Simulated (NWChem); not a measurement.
```
            SMILES   formula  geometry optimised at
-  ---------------  --------  ---------------------
A    B(F)(C(=O)O)C  C2H4BFO2          PBE0/def2-SVP
B  [F][In]([I])[I]     InI2F          PBE0/def2-SVP
C              OBO     H3BO2          PBE0/def2-SVP
D        C(C)=C=CC      C5H8          PBE0/def2-SVP
```

Problem. Rank by lowest singlet excitation energy, lowest first, as NWChem gives it at Hartree-Fock/def2-SVP, TDHF; def2 core potentials past Kr. Flexible species stand in one conformer each, which need not be the lowest.

Solution. B (5.21 eV), A (5.76 eV), D (6.32 eV), C (10.22 eV)
